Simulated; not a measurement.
Molecular dynamics of F₃H₃Si

input.yaml

```yaml
crystal:
  periodic: [false, false, false]
  atoms:
    - { symbol: Si, position_ang: [-0.242434, -0.000373, -0.044456] }
    - { symbol: H, position_ang: [0.169615, -0.008939, 1.606394] }
    - { symbol: F, position_ang: [1.379824, -0.029559, -0.299764] }
    - { symbol: H, position_ang: [-0.650426, 1.177815, -0.837141] }
    - { symbol: F, position_ang: [-0.693936, -1.473981, -0.557391] }
    - { symbol: F, position_ang: [-1.838998, 0.161047, 1.019598] }
    - { symbol: H, position_ang: [-0.827945, 0.06799, 1.66656] }
basis:
  gaussian: { orbitals: def2-SVP }
hamiltonian:
  xc: blyp
  dispersion: d4
md:
  timestep: 0.5
  n_steps: 200
  ensemble: nve
  temperature: 100.0
  initial_velocities: maxwell_boltzmann
  seed: 9517
```

Command:

```bash
$ dft run input.yaml --threads 1 --pin off --max-ram 2048MiB --backend cpu --events-out ev --progress --plain --runs-dir out
```

It starts at the highest image of a converged band. Of that band: Neighbouring images differ by up to 1.3 eV, so the band resolves the path poorly. A vibrational analysis at the climbing image gives one clearly imaginary mode, 938i cm⁻¹: a first-order saddle point.

Output, in part (step lines, the closing report, with atoms numbered from 0):

```
md step     0: t =     0.00 fs  T =   100.0 K  F+E_penalty+E_count = -16069.17370567 eV  E_kin = 0.064630 eV  conserved = -16069.10907567 eV  (24 SCF iters)
md step     1: t =     0.50 fs  T =    99.4 K  F+E_penalty+E_count = -16069.17333993 eV  E_kin = 0.064266 eV  conserved = -16069.10907404 eV  (30 SCF iters)
md step     2: t =     1.00 fs  T =    97.8 K  F+E_penalty+E_count = -16069.17226257 eV  E_kin = 0.063194 eV  conserved = -16069.10906874 eV  (30 SCF iters)
md step     3: t =     1.50 fs  T =    95.2 K  F+E_penalty+E_count = -16069.17055892 eV  E_kin = 0.061499 eV  conserved = -16069.10906002 eV  (30 SCF iters)
md step     4: t =     2.00 fs  T =    91.8 K  F+E_penalty+E_count = -16069.16836527 eV  E_kin = 0.059316 eV  conserved = -16069.10904943 eV  (30 SCF iters)
md step     5: t =     2.50 fs  T =    87.9 K  F+E_penalty+E_count = -16069.16585189 eV  E_kin = 0.056814 eV  conserved = -16069.10903769 eV  (30 SCF iters)
md step     6: t =     3.00 fs  T =    83.8 K  F+E_penalty+E_count = -16069.16320655 eV  E_kin = 0.054181 eV  conserved = -16069.10902601 eV  (30 SCF iters)
md step     7: t =     3.50 fs  T =    79.8 K  F+E_penalty+E_count = -16069.16061555 eV  E_kin = 0.051600 eV  conserved = -16069.10901548 eV  (22 SCF iters)
[... lines left out ...]
Total energy: -16070.61078078 eV, -590.5840531425 hartree
Atom 0 at    -0.457528    -0.177376    -0.320386 Å, force    -0.773646     2.227036     0.091386 eV/Å
Atom 1 at     4.374297    -1.127773     6.296171 Å, force    -0.177110    -0.041151     0.300642 eV/Å
Atom 2 at     1.066577     0.281271     0.261308 Å, force    -1.930583    -1.389649    -0.355234 eV/Å
Atom 3 at    -0.588439     0.540387    -1.629163 Å, force     0.009851     0.212182     0.444843 eV/Å
Atom 4 at    -0.814456    -1.683329    -0.924084 Å, force     0.592235     0.670710     1.615124 eV/Å
Atom 5 at    -1.609902     0.473169     0.815028 Å, force     2.102333    -1.720314    -1.795941 eV/Å
Atom 6 at     4.755916    -1.039532     5.648891 Å, force     0.176919     0.041186    -0.300821 eV/Å
Dipole moment:     0.041087    -0.067157    -0.112782 e Å
```

The steps, from the saved trajectory:

```json
{"time (fs)": "0", "T (K)": "100", "potential energy less start (eV)": "0.000", "conserved less start (meV/atom)": "0.00"}
{"time (fs)": "3", "T (K)": "84", "potential energy less start (eV)": "0.010", "conserved less start (meV/atom)": "0.01"}
{"time (fs)": "6", "T (K)": "68", "potential energy less start (eV)": "0.021", "conserved less start (meV/atom)": "0.01"}
{"time (fs)": "9", "T (K)": "77", "potential energy less start (eV)": "0.015", "conserved less start (meV/atom)": "0.01"}
{"time (fs)": "12", "T (K)": "110", "potential energy less start (eV)": "-0.006", "conserved less start (meV/atom)": "0.02"}
{"time (fs)": "15", "T (K)": "207", "potential energy less start (eV)": "-0.069", "conserved less start (meV/atom)": "0.02"}
{"time (fs)": "18", "T (K)": "402", "potential energy less start (eV)": "-0.195", "conserved less start (meV/atom)": "0.04"}
{"time (fs)": "21", "T (K)": "754", "potential energy less start (eV)": "-0.423", "conserved less start (meV/atom)": "0.00"}
{"time (fs)": "24", "T (K)": "1232", "potential energy less start (eV)": "-0.732", "conserved less start (meV/atom)": "-0.03"}
{"time (fs)": "27", "T (K)": "1694", "potential energy less start (eV)": "-1.030", "conserved less start (meV/atom)": "-0.01"}
{"time (fs)": "30", "T (K)": "2080", "potential energy less start (eV)": "-1.280", "conserved less start (meV/atom)": "-0.02"}
{"time (fs)": "33", "T (K)": "2326", "potential energy less start (eV)": "-1.439", "conserved less start (meV/atom)": "-0.06"}
{"time (fs)": "36", "T (K)": "2415", "potential energy less start (eV)": "-1.497", "conserved less start (meV/atom)": "-0.03"}
{"time (fs)": "39", "T (K)": "2521", "potential energy less start (eV)": "-1.565", "conserved less start (meV/atom)": "0.03"}
{"time (fs)": "42", "T (K)": "2821", "potential energy less start (eV)": "-1.759", "conserved less start (meV/atom)": "0.00"}
{"time (fs)": "45", "T (K)": "3178", "potential energy less start (eV)": "-1.990", "conserved less start (meV/atom)": "-0.07"}
{"time (fs)": "48", "T (K)": "3295", "potential energy less start (eV)": "-2.066", "conserved less start (meV/atom)": "-0.07"}
{"time (fs)": "51", "T (K)": "3196", "potential energy less start (eV)": "-2.001", "conserved less start (meV/atom)": "-0.03"}
{"time (fs)": "54", "T (K)": "3013", "potential energy less start (eV)": "-1.883", "conserved less start (meV/atom)": "-0.01"}
{"time (fs)": "57", "T (K)": "2760", "potential energy less start (eV)": "-1.719", "conserved less start (meV/atom)": "-0.02"}
{"time (fs)": "60", "T (K)": "2511", "potential energy less start (eV)": "-1.559", "conserved less start (meV/atom)": "-0.03"}
{"time (fs)": "63", "T (K)": "2324", "potential energy less start (eV)": "-1.437", "conserved less start (meV/atom)": "-0.01"}
{"time (fs)": "66", "T (K)": "2225", "potential energy less start (eV)": "-1.373", "conserved less start (meV/atom)": "0.01"}
{"time (fs)": "69", "T (K)": "2199", "potential energy less start (eV)": "-1.357", "conserved less start (meV/atom)": "-0.03"}
{"time (fs)": "72", "T (K)": "2108", "potential energy less start (eV)": "-1.298", "conserved less start (meV/atom)": "-0.05"}
{"time (fs)": "75", "T (K)": "1989", "potential energy less start (eV)": "-1.221", "conserved less start (meV/atom)": "-0.01"}
{"time (fs)": "78", "T (K)": "2034", "potential energy less start (eV)": "-1.250", "conserved less start (meV/atom)": "0.02"}
{"time (fs)": "81", "T (K)": "2253", "potential energy less start (eV)": "-1.392", "conserved less start (meV/atom)": "-0.02"}
{"time (fs)": "84", "T (K)": "2453", "potential energy less start (eV)": "-1.521", "conserved less start (meV/atom)": "-0.07"}
{"time (fs)": "87", "T (K)": "2486", "potential energy less start (eV)": "-1.543", "conserved less start (meV/atom)": "-0.06"}
{"time (fs)": "90", "T (K)": "2433", "potential energy less start (eV)": "-1.508", "conserved less start (meV/atom)": "-0.01"}
{"time (fs)": "93", "T (K)": "2399", "potential energy less start (eV)": "-1.486", "conserved less start (meV/atom)": "0.00"}
{"time (fs)": "96", "T (K)": "2365", "potential energy less start (eV)": "-1.464", "conserved less start (meV/atom)": "-0.02"}
{"time (fs)": "99", "T (K)": "2337", "potential energy less start (eV)": "-1.446", "conserved less start (meV/atom)": "-0.04"}
```

All steps were run. The conserved energy stayed within 0.079 meV per atom of its start (net change -0.016 meV per atom), so the integration is sound. The kinetic energy rose, since the run started high on the potential surface and went downhill. It ends in pieces (F3HSi + H2), so much of that is their flight and rotation, not heat. A run of 0.1 ps of so small a system gives no equilibrium averages. The orbitals stay closed-shell, which can raise the energy where a bond breaks towards radicals; this wasn't checked here.

Between its relaxed ends the band would form Si1–F6, H2–H7 and break Si1–H2, F6–H7. These pairs go: Si1–F6 1.93 → 1.74 Å, H2–H7 1.00 → 0.76 Å, Si1–H2 1.70 → 8.25 Å, F6–H7 1.20 → 8.14 Å. In the last frame they stand as after the step (other bonds may differ from the relaxed reactants and products). It ends as F3HSi + H2. Pairs count as bonded within 1.25 times the sum of covalent radii (0.12 Å more for H–H).

Last frame:

```xyz
7
Properties=species:S:1:pos:R:3
Si -0.458 -0.177 -0.320
H 4.374 -1.128 6.296
F 1.067 0.281 0.261
H -0.588 0.540 -1.629
F -0.815 -1.683 -0.924
F -1.610 0.473 0.815
H 4.756 -1.040 5.649
```

The run took 2.2 min on 1 thread of AMD EPYC 9R45 96-Core Processor (Zen 5), with other jobs on the host, peak memory 0.14 GiB.
